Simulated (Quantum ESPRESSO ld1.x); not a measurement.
The numbers below are computed, except where a source is named.
Am62+, 33 electrons, occupied as [Ar] 3d10 4s2 4p3 (the NIST ground configuration). Level of theory: scalar-relativistic Kohn-Sham, LDA (Slater exchange, VWN5 correlation), spin-polarised, spherical densities, point nucleus; open shells are filled with parallel spins first (ld1.x of Quantum ESPRESSO 7.5).

Normalised radial functions P(r) = r R(r), r in bohr:

r,3p up,4p up
0.0007512,0.0154,0.0094
0.0009549,0.0226,0.0137
0.001204,0.0326,0.0198
0.001531,0.0476,0.0290
0.001946,0.0695,0.0423
0.002454,0.0999,0.0608
0.00312,0.1448,0.0881
0.003935,0.2062,0.1253
0.005002,0.2949,0.1791
0.006308,0.4123,0.2501
0.00802,0.5742,0.3478
0.01011,0.7749,0.4682
0.01286,1.0267,0.6179
0.01634,1.3071,0.7817
0.02061,1.5665,0.9271
0.0262,1.7480,1.0150
0.03305,1.7344,0.9713
0.04201,1.3990,0.7148
0.05298,0.6801,0.2211
0.06735,-0.4356,-0.4847
0.08493,-1.6481,-1.1396
0.108,-2.6259,-1.4137
0.1373,-2.9145,-0.9328
0.1731,-2.4431,0.2305
0.2201,-1.5130,1.5783
0.2775,-0.6849,2.2240
0.3528,-0.1997,1.8617
0.4449,-0.0370,0.9969
0.5656,-0.0034,0.3126
0.7133,-0.0002,0.0566
0.9068,0.0000,0.0046

3p up: eigenvalue -8463.6 eV, 1 radial node at r = 0.0618 bohr, <r> = 0.143 bohr, 90 % of the charge inside 0.213 bohr. 4p up: eigenvalue -4268.2 eV, 2 radial nodes at r = 0.0574, 0.166 bohr, <r> = 0.287 bohr, 90 % of the charge inside 0.410 bohr.

Run time: the run behind this took 0.77 s (wall time) on one thread (processor not recorded).
